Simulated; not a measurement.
The numbers below are computed, except where a source is named.
The plutonium ion Pu55+, 39 electrons, occupied as [Kr] 4d3.

Code: a radial shooting solver on a logarithmic mesh with Libxc functionals. Model: scalar-relativistic Kohn-Sham, LB94 model potential, spin-polarised, spherical densities, finite nucleus; open shells are filled with parallel spins first (spin-orbit coupling, left out, can overturn this in heavy ions); Fermi nuclear charge, rms radius 5.8948 fm.

Energy parts (eV):
part                   energy
kinetic             891109.75
electron-nucleus  -1761588.85
Hartree             139306.14
(The LB94 potential has no energy functional, so no total or exchange-correlation energy is given.)

Orbitals (lengths in bohr, moments of r in powers of bohr; <r^-3> diverges for s and p1/2; r(max) is where P^2 peaks):
orbital  occ.  eigenvalue (eV)    r(max)       <r^4>  <r^-3>
1s up       1        -125569.8  0.007809   1.737e-07       -
1s down     1        -125570.0  0.007809   1.737e-07       -
2s up       1        -26146.32   0.04667  0.00002342       -
2s down     1        -26144.93   0.04667  0.00002341       -
2p up       3        -22106.33   0.04011  0.00002172   52440
2p down     3        -22105.26   0.04010  0.00002170   52450
3s up       1        -8811.028    0.1317   0.0007851       -
3s down     1        -8809.936    0.1317   0.0007859       -
3p up       3        -7686.314    0.1346   0.0009288   13200
3p down     3        -7685.481    0.1347   0.0009295   13180
3d up       5        -6766.322    0.1098   0.0006984    1444
3d down     5        -6763.682    0.1099   0.0006995    1443
4s up       1        -4109.981    0.2804     0.01164       -
4s down     1        -4103.617    0.2801     0.01162       -
4p up       3        -3700.083    0.2956     0.01454    4431
4p down     3        -3693.004    0.2953     0.01451    4449
4d up       3        -3336.412    0.2901     0.01488   480.2
4d down     0        -3329.939    0.2897     0.01484   483.1

The highest occupied level is 4d up at -3336.4 eV. The electron density at the nucleus is 8.039e+06 e/bohr^3 (large components only).

The calculation behind this took 0.36 s (wall time) on one thread (processor not recorded).
